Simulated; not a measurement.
Results of a calculation; reference values are marked as such.
Q: The mean radii <r> (bohr) of the occupied orbitals of an atom or ion are listed with their occupations. Code: a radial shooting solver on a logarithmic mesh with Libxc functionals. Model: Dirac Kohn-Sham, PBE, spin-unpolarised, spherical densities, finite nucleus; Fermi nuclear charge, rms radius of each element as measured or else 0.836 A^(1/3) + 0.57 fm.

| orbital | occ. | <r> |
|---|---|---|
| 1s1/2 | 2 | 0.01052 |
| 2s1/2 | 2 | 0.04319 |
| 2p1/2 | 2 | 0.03386 |
| 2p3/2 | 4 | 0.04655 |
| 3s1/2 | 2 | 0.1139 |
| 3p1/2 | 2 | 0.1056 |
| 3p3/2 | 4 | 0.1282 |
| 3d3/2 | 4 | 0.1095 |
| 3d5/2 | 6 | 0.1158 |
| 4s1/2 | 2 | 0.2447 |
| 4p1/2 | 2 | 0.2404 |
| 4p3/2 | 4 | 0.2822 |
| 4d3/2 | 4 | 0.2741 |
| 4d5/2 | 6 | 0.2855 |
| 4f5/2 | 6 | 0.2655 |
| 4f7/2 | 8 | 0.2708 |
| 5s1/2 | 2 | 0.4883 |
| 5p1/2 | 2 | 0.4981 |
| 5p3/2 | 4 | 0.5824 |
| 5d3/2 | 4 | 0.6225 |
| 5d5/2 | 6 | 0.6490 |
| 6s1/2 | 2 | 1.027 |
| 6p1/2 | 2 | 1.110 |
| 5f5/2 | 6 | 0.7922 |
| 6p3/2 | 4 | 1.351 |
| 5f7/2 | 8 | 0.8126 |
| 6d3/2 | 3 | 1.807 |
| 7s1/2 | 2 | 2.477 |
| 6d5/2 | 1 | 1.920 |

Name the element and its charge.

A: Z = 108, hassium, charge +2: Hs2+ in [Rn] 5f14 6d(3/2: 3, 5/2: 1) 7s2. The 1s radius gives Z: for a bare nucleus <r> = (2 gamma + 1)/(2Z) with gamma = sqrt(1 - (Z/c)^2), 0.01033 bohr for Z = 108, and screening makes it slightly larger (0.01052 here). The occupations add up to 106, and the charge is Z minus that.

Run time: the run behind this took 0.22 s of wall time on one thread (processor not recorded).
